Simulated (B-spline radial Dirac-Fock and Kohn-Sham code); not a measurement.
## Cross section and asymmetry of the 6s subshell of Md⁶⁺

System: the Md⁶⁺ ion, configuration 1s2 2s2 2p6 3s2 3p6 3d10 4s2 4p6 4d10 4f14 5s2 5p6 5d10 5f9 6s2 6p6. The computed 6s threshold is 154.2 eV; without correlation, outer thresholds are uncertain by 1 to 2 eV. With an open shell the threshold is an average over the terms of the final ion.

Input of the calculation (task.json; shells as n, l, electrons):

```json
{"items": [{
  "Z": 101,
  "q": 6,
  "cfg": [[1, 0, 2], [2, 0, 2], [2, 1, 6], [3, 0, 2], [3, 1, 6], [3, 2, 10], [4, 0, 2], [4, 1, 6], [4, 2, 10], [4, 3, 14], [5, 0, 2], [5, 1, 6], [5, 2, 10], [5, 3, 9], [6, 0, 2], [6, 1, 6]],
  "A": 258,
  "rrms": 5.8921,
  "do": ["binding", "quiet", "photo", "scan"],
  "hv": [28.3, 45.5, 79.3, 114.0, 213.0, 277.0, 755.0, 1420.0, 1560.0, 1900.0, 2140.0, 2150.0, 2630.0, 2980.0, 3520.0, 3660.0, 10000.0, 14200.0, 15800.0, 20000.0, 28100.0, 34900.0, 38800.0, 103000.0]
}]}
```

Launch: `python xray_run.py task.json out`

The computed values come from a B-spline atomic structure program: the independent-particle Dirac-Slater model, thresholds from Dirac-Fock. Interchannel coupling and autoionising resonances are not included, so magnitudes near threshold are approximate.

| kinetic energy (eV) | σ (Mb) | β |
| --- | --- | --- |
| 1.5 | 0.0724 | -0.75 |
| 2.3 | 0.0717 | -0.75 |
| 3.7 | 0.0706 | -0.74 |
| 5.7 | 0.0688 | -0.73 |
| 9.0 | 0.0662 | -0.72 |
| 14.0 | 0.0627 | -0.70 |
| 21.9 | 0.0583 | -0.64 |
| 34.2 | 0.0520 | -0.56 |
| 53.5 | 0.0446 | -0.43 |
| 83.7 | 0.0364 | -0.24 |
| 130.9 | 0.0285 | 0.02 |
| 204.6 | 0.0213 | 0.34 |
| 319.9 | 0.0146 | 0.61 |

The cross section shows no minimum in this range. It is largest at the lowest energy, 0.0724 Mb. β ranges from -0.75 (at 1.5 eV) to 0.73.

Run: 6.4 s of CPU time on 1 thread of Neoverse-V1 (shared host), peak memory 0.44 GiB.
